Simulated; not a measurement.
The structure below was handed to an optimiser as a first guess. Hf(OH)3 (intended: SMILES [OH][Hf]([OH])[OH]), torsions set: O2-Hf1-O4-H5 = 60 deg, O4-Hf1-O2-H3 = 180 deg.

```xyz
7

Hf    -0.0781    -0.2410     0.2357
O      1.4057    -0.3204    -0.8877
H      1.4048     0.2175    -1.6890
O     -0.5818    -1.0337     1.8394
H     -0.0364    -0.8956     2.6222
O     -1.2004     0.9573    -0.6354
H     -0.9137     1.3157    -1.4852
```
Charge 0, spin multiplicity 2.

Method: PBE0/def2-TZVP with def2 ECPs, unrestricted.

After 13 energy evaluations the energy has fallen by 1.12 eV and the intended bonding is kept: the bent Hf–O–H groups open to nearly linear, and the non-bonded Hf1···H7 contact lengthens (2.47 → 2.87 Å). The end point (C3h): minimum.

Final geometry:
Bond lengths (Å): Hf1–O2 1.924, Hf1–O4 1.924, Hf1–O6 1.924, O2–H3 0.951, O4–H5 0.951, O6–H7 0.951; angles (°): O2–Hf1–O4 120.0, O2–Hf1–O6 120.0, O4–Hf1–O6 120.0, Hf1–O2–H3 172.9, Hf1–O4–H5 172.9, Hf1–O6–H7 172.9.

At the end point <S²> = 0.75. Spin–orbit coupling is left out, which matters for heavy atoms. The multiplicity was held at 2; other spin states were not compared, and one may lie lower. Bonds are judged by distance (1.2 times the sum of covalent radii, 1.32 for bridging hydrogen, 1.5 where pieces are held stiffly; atoms across a flat four-ring of two O, N, S or halogen bridges, and doubly bridged s-block atoms, are not joined).
